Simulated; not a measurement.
The nobelium ion No86+, configuration [Ne] 3s2 3p4. Method: scalar-relativistic Kohn-Sham, SCAN, spin-unpolarised, spherical densities, finite nucleus; meta-GGA in the generalised Kohn-Sham scheme; Fermi nuclear charge, rms radius 5.9 fm (estimated from 0.836 A^(1/3) + 0.57 fm); computed with a radial shooting solver on a logarithmic mesh with Libxc functionals. Some entries of the table are withheld. Estimate them.

orbital,occ.,eigenvalue (Ry),<1/r> (bohr^-1)
1s,2,(1),149.9
2s,2,(2),35.73
2p,6,(3),(4)
3s,2,-1092.703,13.81
3p,4,(5),(6)

Answer. 
(1) 1s eigenvalue (Ry): -11657.35
(2) 2s eigenvalue (Ry): -2757.304
(3) 2p eigenvalue (Ry): -2318.656
(4) 2p <1/r> (bohr^-1): 27.89
(5) 3p eigenvalue (Ry): -967.5116
(6) 3p <1/r> (bohr^-1): 11.65

The calculation behind this needed 0.06 s of wall time on one thread (processor not recorded).
